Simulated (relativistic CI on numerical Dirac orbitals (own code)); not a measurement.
Radial Dirac CI calculation of Rg VII: levels, rates and radial parameters.

Command:

```sh
python run_levels.py task.json out
```

Input:

```
atom Rg  Z=111  charge=6  electrons=105
nucleus A=282  rms_radius_fm=6.0522
hamiltonian dirac-coulomb  breit=on  qed=on  c_scale=1
orbitals kli  potential=per-configuration
slater_scale 1
correlation none
mixing on
configurations
  [Rn] 5f14 6d5
  [Rn] 5f14 6d4 7s
  [Rn] 5f14 6d3 7s2
  [Rn] 5f14 6d4 6f
  [Rn] 5f14 6d4 7p
  [Rn] 5f14 6d3 7s 7p
  [Rn] 5f14 6d3 6f2
  [Rn] 5f14 6d4 6g
  [Xe] 4f14 5d10 5f14 6s2 6p5 6d6
  [Rn] 5f14 6d4 7d
  [Rn] 5f14 6d4 8s
  [Rn] 5f14 6d4 8p
  [Rn] 5f14 6d3 6f 7s
  [Rn] 5f14 6d3 7p2
  [Rn] 5f14 6d4 7f
  [Rn] 5f14 5g 6d4
  [Rn] 5f14 6d4 9s
  [Rn] 5f14 6d4 8d
  [Rn] 5f14 6d4 9p
  [Xe] 4f14 5d10 5f14 6s2 6p5 6d5 7s
end
```

Hardware: one thread of Neoverse-V1, on a shared host. Rates were computed among at most 60 levels.

Problem. How large is the problem, and how long does it take?

Solution. 5431 determinants at the lowest M give 5431 levels; 196 SCF iterations in all; about 5.7 s of CPU and 0.2 GiB at the peak.
